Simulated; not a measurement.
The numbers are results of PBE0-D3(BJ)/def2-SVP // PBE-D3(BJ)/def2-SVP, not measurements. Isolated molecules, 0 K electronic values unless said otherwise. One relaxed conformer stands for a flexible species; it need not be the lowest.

Reference species: cubic cage (HSiO1.5)7(methylSiO1.5) (neutral, multiplicity 1).

The LUMO is 0.56 eV and the HOMO–LUMO gap is 9.39 eV. The HOMO is -8.84 eV.

After one change: the LUMO falls by 0.26 eV; the HOMO–LUMO gap drops by 1.67 eV; the HOMO goes up by 1.43 eV.

Problem. Which change was made? The new species is one of these.
A) cubic cage (HSiO1.5)7(vinylSiO1.5)
B) cubic cage (HSiO1.5)7(phenylSiO1.5)
C) cubic cage (HSiO1.5)7(but-3-enylSiO1.5)
D) cubic cage (HSiO1.5)7(trifluoromethylSiO1.5)

Solution. C, cubic cage (HSiO1.5)7(but-3-enylSiO1.5)
